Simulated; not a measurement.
Results of a calculation; reference values are marked as such.
The magnesium ion Mg4+, 8 electrons, occupied as [He] 2s2 2p4.

Level of theory: Dirac Kohn-Sham, PBEsol, spin-unpolarised, spherical densities, point nucleus; open shells fill j = l - 1/2 first (a radial shooting solver on a logarithmic mesh with Libxc functionals).

Energy parts (eV):
| part | energy |
|---|---|
| total | -5222.314 |
| kinetic | 5232.339 |
| electron-nucleus | -11872.897 |
| Hartree | 1786.097 |
| exchange-correlation | -367.853 |

Orbitals (lengths in bohr, moments of r in powers of bohr; <r^-3> diverges for s and p1/2):
| orbital | occ. | eigenvalue (eV) | <r^-3> | <r^2> | small-component weight |
|---|---|---|---|---|---|
| 1s1/2 | 2 | -1355.775 | - | 0.02300 | 1.79e-03 |
| 2s1/2 | 2 | -160.3385 | - | 0.5009 | 2.66e-04 |
| 2p1/2 | 2 | -128.8390 | - | 0.4558 | 2.49e-04 |
| 2p3/2 | 2 | -128.4809 | 31.14 | 0.4581 | 2.48e-04 |
| 3s1/2 | 0 | -45.7298 | - | 4.047 | 6.41e-05 |

The highest occupied level is 2p3/2 at -128.48 eV. Summed over all electrons, <r^2> = 2.876 bohr^2, which gives a Langevin (diamagnetic) susceptibility term of -2.28 x 10^-6 cm^3/mol.

Timing: the calculation behind this took 0.06 s of wall time on one thread (processor not recorded).
